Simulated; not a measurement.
Ionisation ladder of rutherfordium, from Rf I to Rf VI. Each ion is in the ground configuration listed by NIST, and IE = E(next ion) - E(this ion). All-electron calculation, scalar-relativistic Kohn-Sham, PBEsol, spin-unpolarised, spherical densities, finite nucleus; Fermi nuclear charge, rms radius 5.95 fm (estimated from 0.836 A^(1/3) + 0.57 fm). Program: a radial shooting solver on a logarithmic mesh with Libxc functionals.

[
 {"species": "Rf I", "configuration": "[Rn] 5f14 6d2 7s2", "IE, Delta-SCF (eV)": "5.649", "<r> HOMO (bohr)": "2.83", "IE, NIST (eV)": "6.02", "kind": "theory", "error (eV)": "-0.371"},
 {"species": "Rf II", "configuration": "[Rn] 5f14 6d1 7s2", "IE, Delta-SCF (eV)": "13.778", "<r> HOMO (bohr)": "2.44", "IE, NIST (eV)": "14.35", "kind": "theory", "error (eV)": "-0.572"},
 {"species": "Rf III", "configuration": "[Rn] 5f14 7s2", "IE, Delta-SCF (eV)": "24.124", "<r> HOMO (bohr)": "2.82", "IE, NIST (eV)": "23.84", "kind": "theory", "error (eV)": "+0.284"},
 {"species": "Rf IV", "configuration": "[Rn] 5f14 7s1", "IE, Delta-SCF (eV)": "31.881", "<r> HOMO (bohr)": "2.69", "IE, NIST (eV)": "31.87", "kind": "theory", "error (eV)": "+0.011"},
 {"species": "Rf V", "configuration": "[Rn] 5f14", "IE, Delta-SCF (eV)": "65.841", "<r> HOMO (bohr)": "0.930", "IE, NIST (eV)": "64", "kind": "theory", "error (eV)": "+1.841"},
 {"species": "Rf VI", "configuration": "[Rn] 5f13", "IE, Delta-SCF (eV)": "85.563", "<r> HOMO (bohr)": "0.906", "IE, NIST (eV)": "77", "kind": "theory", "error (eV)": "+8.563"}
]

Reference values: NIST Atomic Spectra Database (exp. = measured, semi-emp. = semi-empirical, theory = theoretical value adopted there). The ionisation energy per charge of the ion left behind rises most, in proportion, at Rf V ([Rn] 5f14), from 7.970 to 13.168 eV. Spin polarisation and multiplet splitting are left out, so open shells lie too high by an amount that depends on their filling. Spin-orbit splitting is averaged out at the scalar-relativistic level.

Beside tabulated values, note that spin-unpolarised runs miss the spin-polarisation part of the exchange energy of open shells, and scalar-relativistic runs lack spin-orbit coupling.

Cost: 7 timed runs behind this needed 0.23 to 5.5 s of wall time each (median 0.25 s), on one thread (processor not recorded).
